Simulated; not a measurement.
Input:

Input:
```yaml
crystal:
  periodic: [false, false, false]
  atoms:
    - {symbol: W, position_ang: [0.03710101, 0.05296509, 0.04995165]}
    - {symbol: O, position_ang: [1.51758210, -0.55095755, -0.55741779]}
    - {symbol: O, position_ang: [-0.51686346, -0.91891025, 1.34379327]}
    - {symbol: F, position_ang: [-1.19458044, 0.87105840, -1.10971402]}
basis:
  gaussian:
    orbitals: def2-TZVPD
hamiltonian:
  xc: {name: B3LYP}
magnetization: {spin_polarized: true, initial_magnetization: 1}
output: {forces: true}
```

Q: Predict the final energy.

A: -317.64824 Eh (B3LYP/def2-TZVPD). The basis has 163 functions.

The spin state was set by rule; other spins were not relaxed.
